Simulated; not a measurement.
Geometry (Å), basis cc-pVQZ:
```xyz
6

B     -1.14843    -0.20711    -0.57074
H     -2.11310    -0.00851     0.29779
H     -1.98906     0.74004    -0.22342
H     -1.35046    -0.84431    -1.53393
O      1.23993     0.13546     0.48962
C      0.21255     0.01077     0.06605
```

Output of a run of the program:

```
WARN dft: RAYON_NUM_THREADS=1 ignored (pool sized by the plan → 1); use --threads N
Functional definition: HF
integrals: 0.22 GiB planned
281 factors; integrals over basis functions are off by at most 5.0e0 eV
mean field: 0.57 GiB planned
mean field evaluation 1: about -3772.5015 eV, gradient 3.6e1 eV
mean field evaluation 2: about -3774.8307 eV, gradient 3.1e1 eV
mean field evaluation 4: about -3778.1155 eV, gradient 1.6e0 eV
mean field evaluation 8: about -3778.1691 eV, gradient 1.3e-2 eV
mean field evaluation 16: about -3774.0468 eV, gradient 3.8e-2 eV
mean field -3778.16909064 eV, -138.8451531462 hartree, gradient 3.1e-6 eV, S^2 0.773510; 2 other end points of the search recorded, 0 dependent functions left out
3 core orbitals not correlated
561 factors; their error is unknown
reference -3778.16909064 eV, -138.8451531462 hartree; 8, 7 occupied and 244, 245 virtual orbitals, 561 factors
second order -13.69164594 eV of doubles, -0.00000000 eV of singles
Total energy: -3791.86073659 eV, -139.3483118541 hartree
```

Problem. Write an input that produces this run.

Solution. One answer among several that fit: 
```yaml
crystal:
  periodic: [false, false, false]
  atoms:
    - {symbol: B, position_ang: [-1.14843013, -0.20711146, -0.57074051]}
    - {symbol: H, position_ang: [-2.11309867, -0.00850657, 0.29779315]}
    - {symbol: H, position_ang: [-1.98906154, 0.74003706, -0.22342433]}
    - {symbol: H, position_ang: [-1.35046174, -0.84431374, -1.53393370]}
    - {symbol: O, position_ang: [1.23993208, 0.13546234, 0.48961728]}
    - {symbol: C, position_ang: [0.21255265, 0.01077363, 0.06605486]}
basis:
  gaussian:
    orbitals: cc-pVQZ
    fitting: {mean_field: def2-universal-jkfit, correlation: cc-pVQZ-RIFIT.json}
total_charge: 1
magnetization: {spin_polarized: true, initial_magnetization: 1}
correlation: {method: mp2, electrons: outside_noble_gas}
``` A basis named .json is the Basis Set Exchange file of that set.

Keys are those of the program.
